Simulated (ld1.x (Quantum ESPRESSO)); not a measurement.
**neptunium: TM pseudisation with LDA (PZ), scalar-relativistic reference atom.**

ld1.x (Quantum ESPRESSO) 7.5 input, shortened:

```
&input
   title='Np', zed=93., rel=1, dft='PZ', iswitch=3,
   config='[Rn] 5f4 6d1 7s1.5 7p0'
 /
 &inputp
   pseudotype=2, tm=.true., lloc=-1, rcloc=3.72,
   nlcc=.false.
 /
4
7S  1  0   1.50   0.00  2.80  2.80  0.0
7P  2  1   0.00   0.00  3.90  3.90  0.0
6D  3  2   1.00   0.00  4.70  4.70  0.0
5F  4  3   4.00   0.00  1.94  1.94  0.0
 &test
   configts(1)='5f4 6d1 7s1.5 7p0'
 /
```

Poles of the logarithmic derivatives, all-electron (AE) and pseudo (PS). s: poles at -0.3, 1.9 (AE) and -0.3, 0.1, 2.1, 5.0 (PS) Ry. p: poles at -2.0, 0.3, 2.7 (AE) and 0.2, 0.8, 3.1 (PS) Ry. d: poles at -0.3, 1.4, 4.1 (AE) and -0.3, 1.5, 4.3 (PS) Ry. f: poles at -0.5, 1.0, 3.1 (AE) and -0.5, 1.1, 3.6 (PS) Ry. Test radius 5.07 bohr.

- Cutoffs needed: 80 Ry and 100 Ry (the cutoffs (Ry, on a coarse ladder) from which the occupation-weighted sum of valence levels, in a spherical-Bessel basis at the reference potential, stays within 10 and 1 mRy of its value at 400 Ry)
- Ghost test: no extra level below or beside the all-electron valence levels (s, p, d, f tested) (spherical-Bessel basis up to 400 Ry, 20 bohr box)
- Largest excitation error: -430 meV (all-electron minus pseudo) for 5f5 6d1 7s0 7p0, out of 7 test configurations

Cost: the calculation behind this took 2.8 s of wall time on one thread (processor not recorded).
